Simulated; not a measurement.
Values are calculated unless marked as measured or tabulated.
Np71+, configuration [Ar] 3d4. Code: a radial shooting solver on a logarithmic mesh with Libxc functionals. Model: non-relativistic Kohn-Sham, TPSS, spin-polarised, spherical densities, point nucleus; open shells are filled with parallel spins first (spin-orbit coupling, left out, can overturn this in heavy ions); meta-GGA in the generalised Kohn-Sham scheme; relativity is left out, which matters for an element this heavy.

Normalised radial functions P(r) = r R(r), r in bohr:

| r | 3p up | 3d up | 3d down |
|---|---|---|---|
| 0.001287 | 0.0133 | 0.0001 | 0.0001 |
| 0.001598 | 0.0202 | 0.0002 | 0.0002 |
| 0.001983 | 0.0306 | 0.0004 | 0.0004 |
| 0.002481 | 0.0468 | 0.0007 | 0.0007 |
| 0.003079 | 0.0701 | 0.0014 | 0.0014 |
| 0.003821 | 0.1043 | 0.0025 | 0.0025 |
| 0.004743 | 0.1538 | 0.0047 | 0.0047 |
| 0.005934 | 0.2275 | 0.0089 | 0.0089 |
| 0.007364 | 0.3274 | 0.0163 | 0.0163 |
| 0.00914 | 0.4632 | 0.0295 | 0.0295 |
| 0.01134 | 0.6415 | 0.0527 | 0.0527 |
| 0.01419 | 0.8735 | 0.0948 | 0.0947 |
| 0.01761 | 1.1348 | 0.1635 | 0.1633 |
| 0.02186 | 1.4075 | 0.2755 | 0.2752 |
| 0.02713 | 1.6403 | 0.4507 | 0.4501 |
| 0.03394 | 1.7511 | 0.7229 | 0.7220 |
| 0.04212 | 1.6209 | 1.0900 | 1.0883 |
| 0.05228 | 1.1540 | 1.5567 | 1.5537 |
| 0.06489 | 0.3109 | 2.0814 | 2.0769 |
| 0.08053 | -0.8144 | 2.5684 | 2.5620 |
| 0.1007 | -1.9924 | 2.8789 | 2.8718 |
| 0.125 | -2.7470 | 2.8408 | 2.8370 |
| 0.1552 | -2.8271 | 2.4142 | 2.4161 |
| 0.1926 | -2.2479 | 1.7087 | 1.7159 |
| 0.241 | -1.3261 | 0.9392 | 0.9470 |
| 0.2991 | -0.5782 | 0.3959 | 0.4013 |
| 0.3712 | -0.1729 | 0.1176 | 0.1199 |
| 0.4606 | -0.0326 | 0.0226 | 0.0232 |

3p up: eigenvalue -8993.0 eV, 1 radial node at r = 0.0691 bohr, <r> = 0.151 bohr, 90 % of the charge inside 0.223 bohr. 3d up: eigenvalue -8615.1 eV, 0 radial nodes, <r> = 0.130 bohr, 90 % of the charge inside 0.198 bohr. 3d down (empty): eigenvalue -8573.6 eV, 0 radial nodes, <r> = 0.130 bohr, 90 % of the charge inside 0.198 bohr.

Time and hardware: the run behind this took 0.13 s (wall time) on one thread (processor not recorded).
